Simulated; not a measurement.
The gradient vanishes at this geometry of GeCH6 (point group C3v).

```xyz
8

Ge     0.0000     0.0000    -0.9247
C      0.0000     0.0000     1.0511
H      1.4484     0.0000    -1.4736
H     -0.7242     1.2544    -1.4736
H     -0.7242    -1.2544    -1.4736
H      1.0287     0.0000     1.4314
H     -0.5143     0.8909     1.4314
H     -0.5143    -0.8909     1.4314
```
Charge 0, spin multiplicity 1.

### Question
A frequency calculation with PBE-D3(BJ)/def2-TZVP, restricted follows. What does it show?

### Answer
First-order saddle, 156i cm⁻¹. Vibrational wavenumbers (cm⁻¹): 156i, 507, 507, 581, 811, 811 (the lowest ones). The lowest imaginary mode moves mainly H6, H7, H8 (on C), with H3, H4, H5 (on Ge) turning the opposite way about the C–Ge bond. Stepping along it and relaxing lowers the energy by 4.17 kJ/mol: the network is kept, and the end is three-dimensional, 7 bonds (1 C with 4 neighbours, 1 Ge with 4 neighbours), SMILES [CH3][GeH3] (that point against this one: another conformation, H–C–Ge–H torsions 60° against 0/120°), and the point group is then C3v (minimum). The finite-difference Hessian keeps the D3 coordination weights fixed.
